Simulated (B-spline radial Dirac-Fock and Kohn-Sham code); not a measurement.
**Scattering functions of Cm⁺**

System: Cm⁺ in the configuration [Rn] 5f7 7s1 7p1 (an excited configuration).

Method: Dirac-Fock orbitals of the configuration average with a finite nucleus. Computed with a radial B-spline solver. f₀ is the Fourier transform of the spherical electron density, S the Waller-Hartree incoherent function, and s = sin θ/λ. The electron scattering factor follows from the Mott-Bethe formula f_e = 0.023934 Å⁻¹·(Z − f₀)/s².

```
s (Å⁻¹)      f₀       S  f_e (Å)
      0  95.000   0.000        –
   0.05  93.463   1.889   24.290
   0.07  92.184   3.204   18.637
   0.08  91.461   3.880   16.974
    0.1  89.904   5.232   14.589
   0.13  87.402   7.236   12.177
   0.16  84.780   9.196   10.490
    0.2  81.168  11.687    8.875
   0.25  76.595  14.586    7.431
   0.31  71.300  17.843    6.152
   0.39  64.966  21.903    4.883
   0.49  58.353  26.401    3.753
   0.61  51.916  31.147    2.836
   0.76  45.413  36.503    2.096
   0.96  38.599  42.776    1.491
    1.2  32.319  49.032    1.058
    1.5  26.179  54.886    0.743
   1.87  20.491  60.359    0.517
   2.34  16.027  66.158    0.350
   2.93  13.133  72.123    0.231
   3.67  10.610  77.435    0.152
   4.59   7.877  81.648    0.100
   5.74   5.768  85.113    0.066
```

f₀ starts at the number of electrons, 95, and has fallen to half at s ≈ 0.71 Å⁻¹. The sum of ⟨r²⟩ over the electrons is 90.41 bohr². For an ion f_e diverges as s goes to zero, because of the net charge.
